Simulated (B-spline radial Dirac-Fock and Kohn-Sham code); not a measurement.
Compton profile of Am²⁹⁺

System: americium as Am²⁹⁺ in the configuration [Kr] 4d10 4f14 5s2 5p4.

Calculated with a B-spline atomic structure program, using the impulse approximation on relativistic Hartree-Fock (Dirac-Fock) wave functions, averaged over the configuration. pz is in atomic units of momentum; subshell profiles are per electron, for a selection of subshells; open shells are spread over both j values by their weights.

```
 pz   J total   J 2p1/2   J 3s1/2   J 5p3/2
  0     3.445    0.0121    0.0556     0.136
0.3     3.436    0.0121    0.0555     0.136
0.4     3.429    0.0121    0.0554     0.136
0.5     3.420    0.0121    0.0553     0.136
0.6     3.409    0.0121    0.0553     0.136
0.8     3.380    0.0121    0.0550     0.136
  1     3.344    0.0121    0.0547     0.134
1.2     3.301    0.0121    0.0544     0.132
1.4     3.250    0.0121    0.0539     0.129
1.6     3.194    0.0121    0.0534     0.124
1.8     3.132    0.0121    0.0529     0.119
  2     3.067    0.0121    0.0523     0.112
2.5     2.892    0.0121    0.0505    0.0903
  3     2.719    0.0121    0.0485    0.0668
  4     2.422    0.0121    0.0437    0.0301
  5     2.188    0.0121    0.0382    0.0164
  7     1.732    0.0121    0.0269    0.0140
 10     1.100    0.0120    0.0136   0.00418
 15    0.5607    0.0115   0.00492   0.00166
 20    0.3219    0.0106   0.00427  0.000845
 30    0.1305   0.00792   0.00258  0.000122
 40   0.06350   0.00516  0.000750  0.000109
 60   0.02112   0.00187  0.000134  3.73e-05
100  0.005115  0.000278  9.08e-05  2.91e-06
```

J(0) = 3.445. The 5s1/2 subshell gives the largest part, 11 %.

Mean momentum ⟨p⟩ by subshell (a.u.): 1s1/2 119, 2s1/2 42.1, 2p1/2 54.5, 2p3/2 42.9, 3s1/2 20.8, 3p1/2 24.7, 3p3/2 21.3, 3d3/2 25.5, 3d5/2 24.5, 4s1/2 11.2, 4p1/2 12.6, 4p3/2 11.2, 4d3/2 12.7, 4d5/2 12.3, 4f5/2 13.6, 4f7/2 13.4, 5s1/2 6.37, 5p1/2 6.94, 5p3/2 6.41.
